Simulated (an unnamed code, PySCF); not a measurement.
Reaction 5 R1 + R2 → P1 + P2 + P3 + 3 P4, each structure at its B3LYP-D3(BJ)/def2-SVP stationary point, reached from a drawn start (curvature not checked).
P1: CH4 (SMILES C), charge 0, multiplicity 1.
R1: H2 (SMILES [H][H]), charge 0, multiplicity 1.
P2, H2O (SMILES O) (charge 0, multiplicity 1):
```xyz
3

O      0.000     0.000     0.401
H      0.000     0.757    -0.200
H      0.000    -0.757    -0.200
```
P3, NH3 (SMILES N) (charge 0, multiplicity 1):
```xyz
4

N      0.000     0.000     0.306
H      0.000     0.937    -0.102
H      0.812    -0.469    -0.102
H     -0.812    -0.469    -0.102
```
P4: SiH4 (SMILES [SiH4]), charge 0, multiplicity 1.
R2: CH11NOSi3 (SMILES C[SiH](N[SiH3])O[SiH3]), charge 0, multiplicity 1.

P less R. No zero-point or thermal terms. One arrangement of each flexible species, with no search for the lowest.

Correlated levels freeze the cores. CBS(a, b) extrapolates the correlation energy as X⁻³ and adds the Hartree–Fock energy of set b.

Codes used: unnamed code (Gaussian orbitals); PySCF for the D3/D4 terms. All values are computed, each at the level named.

Question: What is the computed reaction energy (r2SCAN-D3(BJ)/def2-TZVPP)?

Answer: 51.4 kcal/mol

Question: What reaction energy does MP2/CBS(cc-pV(T+d)Z, cc-pV(Q+d)Z) + ΔCCSD(T)/cc-pV(D+d)Z give?

Answer: 49.3 kcal/mol

Question: Estimate the reaction energy that wB97M-V/def2-TZVPP returns for this input.

Answer: 49.2 kcal/mol

The unnamed code is a quantum-chemistry and plane-wave program.
